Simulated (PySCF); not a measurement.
# Vibration and rotation of ThCl

ROHF-CCSD(T) constants of ThCl, doublet, about 0.2 electrons in the 5f shell (Mulliken) (Th ANO-RCC-VDZP, Cl ANO-RCC-VDZP; spin-free X2C with a Gaussian nucleus (PySCF 2.14); masses 232.0380 and 34.9689 u):

- ωe: 346.6 cm⁻¹
- ωexe: 0.864 cm⁻¹
- Be: 0.086722 cm⁻¹
- αe: 0.000295 cm⁻¹
- D (centrifugal): 2.17e-08 cm⁻¹
- De to Th (6d2 7s2) + Cl: 4.95 eV

Q: Give the vibrational terms G(v) and spacings up to v = 6.

A: G(v) = ωe(v+½) − ωexe(v+½)².

```csv
v,G(v) (cm⁻¹),G(v) − G(v−1),Bv (cm⁻¹)
0,173.1,,0.08657
1,518.0,344.9,0.08628
2,861.1,343.1,0.08598
3,1202.5,341.4,0.08569
4,1542.2,339.7,0.08539
5,1880.2,338.0,0.08510
6,2216.4,336.2,0.08480
```

Q: How well does the Morse estimate ωe²/(4ωexe) reproduce De, and what is D0?

A: It gives 4.31 eV, 87 % of the computed De. D0 = De − G(0) = 4.95 − 0.02 = 4.93 eV.

Correlated steps freeze 39 core orbitals. Correlated levels converge slowly with the basis: in double zeta they bind strong bonds too weakly, by up to about 1 eV, and carry superposition errors of some tenths. These are scalar-relativistic numbers at best; spin–orbit coupling would shift them, the dissociation energy most. With d or f electrons several states lie close, and the lowest PBE0 determinant need not be the measured ground state.
